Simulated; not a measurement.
C₂H₄BClO (`ClBC1CO1`). Total charge 0; spin multiplicity 1.

```xyz
9

Cl   -0.157    2.432    0.392
B    -0.723    0.846    0.827
C    -0.488   -0.356   -0.111
C     0.901   -0.638   -0.558
O    -0.042   -0.133   -1.453
H    -1.257    0.716    1.885
H    -1.121   -1.236   -0.006
H     1.187   -1.678   -0.696
H     1.699    0.047   -0.280
```

(1) What are the harmonic wavenumbers in cm⁻¹ at PBE0-D4/def2-TZVP (finite differences of forces, unscaled)? (Best estimate.)

(2) Is this a minimum?

(3) Give the ideal-gas thermochemistry at 298.15 K and 1 bar (rigid rotor, harmonic oscillator; point group C1, symmetry number 1).

(4) And at 400, 500, 600, 800 and 1000 K?

(5) Rotational constants (cm⁻¹)?

Results:

(1) Computed: 114, 170, 259, 534, 746, 814, 867, 896, 940, 987, 1084, 1158, 1169, 1210, 1279, 1399, 1517, 2654, 3100, 3127, 3194.

(2) Yes, all 21 modes are real.

(3) Zero-point energy 162.8 kJ/mol; H(298) − E = 179.2 kJ/mol; entropy 312.6 J/(mol·K), of which translation 165.0, rotation 109.4, vibration 38.1; G(298) − E = 86.0 kJ/mol.

(4) 
```json
{"T (K)": "400", "H − E (kJ/mol)": "188.4", "S (J/mol/K)": "339.0", "G − E (kJ/mol)": "52.8"}
{"T (K)": "500", "H − E (kJ/mol)": "199.3", "S (J/mol/K)": "363.3", "G − E (kJ/mol)": "17.7"}
{"T (K)": "600", "H − E (kJ/mol)": "211.7", "S (J/mol/K)": "385.8", "G − E (kJ/mol)": "-19.8"}
{"T (K)": "800", "H − E (kJ/mol)": "239.8", "S (J/mol/K)": "426.1", "G − E (kJ/mol)": "-101.1"}
{"T (K)": "1000", "H − E (kJ/mol)": "271.1", "S (J/mol/K)": "460.9", "G − E (kJ/mol)": "-189.9"}
```

(5) 0.3367, 0.08207, 0.07558.

Wall times of runs on this molecule (9 atoms): PBE0-D4/def2-TZVP relaxation, 47 s; PBE0-D4/def2-TZVP vibrational analysis, 3.1 min. They ran on 2 threads of Arm Neoverse V1. The hosts were shared with other jobs. The program was a development build.
